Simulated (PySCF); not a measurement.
Substituent effects on chemical shifts

Parent skeleton `[CH3:1][CH2:2][C:3]1=[CH:4][CH2:5][O:6]1`; one hydrogen on atom 1 is replaced by X. Hydrogens on one atom are averaged.

No solvent model, rapidly exchanging positions averaged, a single conformation, relativity neglected. Shielding tensors at PBE0/pcSseg-1 (GIAO); geometry from GFN2-xTB; PySCF 2.14.0 with density-fitted response routines.

Scale: 13C (186.93 ppm) and 1H (31.72 ppm) vs TMS; 17O (336.08 ppm) against H2O (reference shieldings calculated alike).

(1) Give δ (ppm) for X = OSiH3, CHF2, CH2F, NHSiH3.

(2) Which position responds most, and to which substituents?

Results:

(1) 
```
     X            SMILES    C1    C2     C3     C4    C5     O6  H(C1)  H(C2)  H(C4)
 OSiH3  [SiH3]OCCC1=CCO1  64.0  35.9  177.9  107.7  77.4  174.9   4.06   2.53   5.56
  CHF2    FC(F)CCC1=CCO1  31.9  25.6  175.1  110.0  76.9  169.1   2.11   2.80   5.60
  CH2F       FCCCC1=CCO1  35.6  28.2  179.7  109.3  76.6  179.3   2.02   2.24   5.58
NHSiH3  [SiH3]NCCC1=CCO1  49.4  39.5  176.7  109.0  76.8  173.2   3.19   2.38   5.56
```

(2) C1: from 31.9 ppm with CHF2 to 64.0 ppm with OSiH3.

Experimental scales use liquid or dissolved standards, which lie at an offset from isolated H2O (liquid H2O: subtract about 36 ppm).

Run times: 4 timed runs behind this (PBE0/pcSseg-1 NMR shielding; inputs of 17 to 19 atoms) took 58 to 69 s of wall time each, on one thread of Arm Neoverse N1. The hosts were shared with other jobs.
